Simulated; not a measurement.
Reactions of C2H8AlNSi, SMILES `C=N[CH]([AlH2])[SiH3]`.

Isolated molecules relaxed with PBE0-D4/def2-TZVP; ΔE leaves out vibrations. CCSD(T)/CBS adds triple-zeta CCSD(T) − MP2 to the extrapolated MP2 energy (def2 sets, frozen cores). This one scheme is used for every species. DFT in def2-TZVPP. Each species was taken in one conformer, which may not be the lowest.

```tsv
reaction	CCSD(T)/CBS(def2) (kJ/mol)
`C=N[CH]([AlH2])[SiH3]` → `C=C([SiH3])[NH][AlH2]`	?
`C=N[CH]([AlH2])[SiH3]` + `NB(O)F` → `OB(F)[NH][AlH2]` + `C=NC[SiH3]`	-100
`C=N[CH]([AlH2])[SiH3]` + H–F → `F[CH]([AlH2])[SiH3]` + `C=N`	71
`C=N[CH]([AlH2])[SiH3]` + `C#C[SiH2]P` → `C#C[SiH2][PH][AlH2]` + `C=NC[SiH3]`	-91
`C=N[CH]([AlH2])[SiH3]` + `CC(C)(C)O` → `CC(C)(C)[O][AlH2]` + `C=NC[SiH3]`	-134
`C=N[CH]([AlH2])[SiH3]` + NH₃ → `N[CH]([AlH2])[SiH3]` + `C=N`	?
`C=N[CH]([AlH2])[SiH3]` → `N=[CH][AlH][CH2][SiH3]`	-66
`C=N[CH]([AlH2])[SiH3]` + `O[SiH2]S` → `[AlH2][O][SiH2]S` + `C=NC[SiH3]`	-160
`C=N[CH]([AlH2])[SiH3]` + H–F → `C=NC(F)[SiH3]` + `[AlH3]`	85
`C=N[CH]([AlH2])[SiH3]` + `OC=S` → `[AlH2][O]C=S` + `C=NC[SiH3]`	?
```

Question: Fill in the missing values. (Best estimate.)

Answer: Computed: `C=N[CH]([AlH2])[SiH3]` → `C=C([SiH3])[NH][AlH2]`: -130.1 kJ/mol; `C=N[CH]([AlH2])[SiH3]` + NH₃ → `N[CH]([AlH2])[SiH3]` + `C=N`: +41.4 kJ/mol; `C=N[CH]([AlH2])[SiH3]` + `OC=S` → `[AlH2][O]C=S` + `C=NC[SiH3]`: -135.5 kJ/mol.

Largest T1 diagnostic: 0.018, for `[AlH2][O]C=S`.

Wall times of runs on species here (2 to 17 atoms): PBE0-D4/def2-TZVPP single point (21 runs), 0.15 to 11 s each on 2 to 4 threads, plus one NVIDIA H100 GPU for one of the runs; PBE0-D4/def2-TZVP vibrational analysis (16 runs), 1.2 s to 3.3 min each on 2 to 4 threads. They ran on various AMD EPYC, Arm Neoverse and Intel Xeon processors (where recorded). Some hosts and some GPUs were shared, and the program was a development build.
